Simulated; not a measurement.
C₂₂H₂₈, a nanocrystal cut from cubic diamond. Charge 0, multiplicity 1. Geometry PBE-D4/def2-SVP.

```xyz
50

C     1.886   -1.959   -0.070
C     2.197   -0.071    1.601
C    -0.355   -3.060   -0.321
C     0.530   -1.584   -2.147
C     0.820    0.292   -0.483
C    -0.532    0.684   -2.578
C    -1.415   -0.802   -0.734
C    -0.224    2.547   -0.928
C    -0.061   -1.177    1.340
C     0.265    0.696    3.007
C    -1.108    1.059    0.915
C     1.149    2.167    1.176
C    -2.469    1.452   -1.180
C     0.913   -2.610   -1.068
C     1.236   -0.738    0.603
C     1.533    1.148    2.262
C    -1.023   -1.843    0.335
C    -0.146   -0.356   -1.513
C     0.168    1.542    0.169
C    -1.201    1.905   -1.927
C    -2.088    0.431   -0.098
C    -0.710    0.050    2.012
H     2.189   -2.693    0.709
H     2.816   -1.641   -0.591
H     3.125    0.236    1.070
H     2.500   -0.812    2.374
H    -0.097   -3.816    0.452
H    -1.062   -3.549   -1.026
H     1.435   -1.258   -2.707
H    -0.159   -2.043   -2.889
H     1.740    0.620   -1.024
H     0.379    0.996   -3.136
H    -1.217    0.216   -3.319
H    -2.123   -1.271   -1.456
H     0.692    2.895   -1.454
H    -0.685    3.445   -0.459
H     0.216   -1.918    2.125
H     0.528   -0.029    3.808
H    -0.218    1.565    3.504
H    -1.592    1.942    1.391
H     2.057    2.517    0.637
H     0.683    3.066    1.636
H    -3.193    1.001   -1.892
H    -2.974    2.327   -0.717
H     1.400   -3.488   -1.544
H     2.242    1.617    2.978
H    -1.941   -2.163    0.876
H    -1.472    2.644   -2.711
H    -3.001    0.100    0.446
H    -1.630   -0.279    2.545
```

Single mean-field runs in def2-SVP, def2-TZVP are fitted with def2-universal-jkfit.

Question: Estimate the orbital energies around the gap (eV) with PBE-D4/def2-SVP, PBE-D4/def2-TZVP, r2SCAN-D4/def2-TZVP, PBE0-D4/def2-SVP, PBE0-D4/def2-TZVP.

Answer: 
```json
{"orbital": "HOMO−9", "PBE-D4/def2-SVP": "-7.55", "PBE-D4/def2-TZVP": "-7.55", "r2SCAN-D4/def2-TZVP": "-7.84", "PBE0-D4/def2-SVP": "-8.94", "PBE0-D4/def2-TZVP": "-8.90"}
{"orbital": "HOMO−8", "PBE-D4/def2-SVP": "-7.55", "PBE-D4/def2-TZVP": "-7.55", "r2SCAN-D4/def2-TZVP": "-7.84", "PBE0-D4/def2-SVP": "-8.94", "PBE0-D4/def2-TZVP": "-8.90"}
{"orbital": "HOMO−7", "PBE-D4/def2-SVP": "-6.95", "PBE-D4/def2-TZVP": "-6.95", "r2SCAN-D4/def2-TZVP": "-7.19", "PBE0-D4/def2-SVP": "-8.28", "PBE0-D4/def2-TZVP": "-8.22"}
{"orbital": "HOMO−6", "PBE-D4/def2-SVP": "-6.95", "PBE-D4/def2-TZVP": "-6.94", "r2SCAN-D4/def2-TZVP": "-7.19", "PBE0-D4/def2-SVP": "-8.28", "PBE0-D4/def2-TZVP": "-8.22"}
{"orbital": "HOMO−5", "PBE-D4/def2-SVP": "-6.72", "PBE-D4/def2-TZVP": "-6.72", "r2SCAN-D4/def2-TZVP": "-6.95", "PBE0-D4/def2-SVP": "-8.03", "PBE0-D4/def2-TZVP": "-7.98"}
{"orbital": "HOMO−4", "PBE-D4/def2-SVP": "-6.66", "PBE-D4/def2-TZVP": "-6.67", "r2SCAN-D4/def2-TZVP": "-6.90", "PBE0-D4/def2-SVP": "-7.97", "PBE0-D4/def2-TZVP": "-7.93"}
{"orbital": "HOMO−3", "PBE-D4/def2-SVP": "-6.66", "PBE-D4/def2-TZVP": "-6.67", "r2SCAN-D4/def2-TZVP": "-6.90", "PBE0-D4/def2-SVP": "-7.97", "PBE0-D4/def2-TZVP": "-7.93"}
{"orbital": "HOMO−2", "PBE-D4/def2-SVP": "-6.11", "PBE-D4/def2-TZVP": "-6.13", "r2SCAN-D4/def2-TZVP": "-6.33", "PBE0-D4/def2-SVP": "-7.33", "PBE0-D4/def2-TZVP": "-7.31"}
{"orbital": "HOMO−1", "PBE-D4/def2-SVP": "-5.87", "PBE-D4/def2-TZVP": "-5.87", "r2SCAN-D4/def2-TZVP": "-6.06", "PBE0-D4/def2-SVP": "-7.09", "PBE0-D4/def2-TZVP": "-7.05"}
{"orbital": "HOMO", "PBE-D4/def2-SVP": "-5.87", "PBE-D4/def2-TZVP": "-5.87", "r2SCAN-D4/def2-TZVP": "-6.06", "PBE0-D4/def2-SVP": "-7.09", "PBE0-D4/def2-TZVP": "-7.05"}
{"orbital": "LUMO", "PBE-D4/def2-SVP": "0.37", "PBE-D4/def2-TZVP": "-0.11", "r2SCAN-D4/def2-TZVP": "0.44", "PBE0-D4/def2-SVP": "1.22", "PBE0-D4/def2-TZVP": "0.68"}
{"orbital": "LUMO+1", "PBE-D4/def2-SVP": "1.08", "PBE-D4/def2-TZVP": "0.54", "r2SCAN-D4/def2-TZVP": "1.17", "PBE0-D4/def2-SVP": "1.96", "PBE0-D4/def2-TZVP": "1.34"}
{"orbital": "LUMO+2", "PBE-D4/def2-SVP": "1.08", "PBE-D4/def2-TZVP": "0.54", "r2SCAN-D4/def2-TZVP": "1.20", "PBE0-D4/def2-SVP": "1.96", "PBE0-D4/def2-TZVP": "1.34"}
{"orbital": "LUMO+3", "PBE-D4/def2-SVP": "1.11", "PBE-D4/def2-TZVP": "0.55", "r2SCAN-D4/def2-TZVP": "1.20", "PBE0-D4/def2-SVP": "2.00", "PBE0-D4/def2-TZVP": "1.35"}
{"orbital": "LUMO+4", "PBE-D4/def2-SVP": "1.66", "PBE-D4/def2-TZVP": "1.12", "r2SCAN-D4/def2-TZVP": "1.76", "PBE0-D4/def2-SVP": "2.58", "PBE0-D4/def2-TZVP": "1.94"}
{"orbital": "LUMO+5", "PBE-D4/def2-SVP": "1.66", "PBE-D4/def2-TZVP": "1.12", "r2SCAN-D4/def2-TZVP": "1.77", "PBE0-D4/def2-SVP": "2.58", "PBE0-D4/def2-TZVP": "1.94"}
```

Wall times with 50 atoms in the input: PBE-D4/def2-SVP single point, 3.8 s; PBE0-D4/def2-SVP single point, 5.5 s; PBE-D4/def2-TZVP single point, 6 s; r2SCAN-D4/def2-TZVP single point, 8 s; PBE0-D4/def2-TZVP single point, 9.5 s. They ran on one NVIDIA H100 GPU, with 2 threads of AMD EPYC 7R13. Launch command: `dft run in.yaml --threads 2 --pin off --events-out ev --progress --plain --max-ram 32768MiB --backend cuda --devices 0, --max-vram 18GiB`. The times give a sense of scale, and aren't a controlled comparison. The hosts and some GPUs were shared with other jobs. The program was a development build.
